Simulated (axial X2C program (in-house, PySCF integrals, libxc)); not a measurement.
Which molecule has these constants?

Calculated with an in-house relativistic program for diatomic molecules, spin-free (one-electron X2C) or two-component (2c: spin–orbit coupling with atomic mean-field Coulomb and Gaunt terms, which also bring small scalar terms), in Dyall basis sets with cores contracted in-house; open shells are unrestricted.

A two-component PBE0 calculation in a Dyall 3-zeta basis gave Re = 1.606 Å, ωe = 844.4 cm⁻¹, De = 4.64 eV, dipole magnitude 0.86 D, Ω = 1.

Problem. Which molecule is it?
A. SbF
B. PF
C. McF
D. AsF

Solution. B. The others have SbF 1.923 Å and 606.7 cm⁻¹ (Ω = 1); McF 2.301 Å and 392.5 cm⁻¹ (Ω = 0); AsF 1.742 Å and 684.3 cm⁻¹ (Ω = 1).

Each entry is the lowest single determinant of a limited PBE0 search at one distance. De goes to single-determinant-based atoms at the same level (for ions the charge split of lowest energy) and is withheld (n/a) where an atom does not fit its ground term or J level. Main or longest-lived isotopes. One determinant is a doubtful description, or other states lie close, for PF, SbF, McF, AsF; these need not be ground states, and all values refer to the states named. Some open-shell Ω = 0 determinants are out of reach, so the Ω given for PF, SbF, AsF need not be the lowest component. With several unpaired electrons the Ω given is that of one determinant, not necessarily of the lowest component. Some light 2c atoms are not at their ground J level, so De misses part of their lowering (0.04 eV or less). The functionals have no current term, which raises determinants with orbital currents.

Run times: 4 timed runs behind this (inputs of 2 atoms) took 2.3 to 9.8 s of wall time each, on one thread of Intel Xeon at 2.3 GHz. The hosts were shared with other jobs.
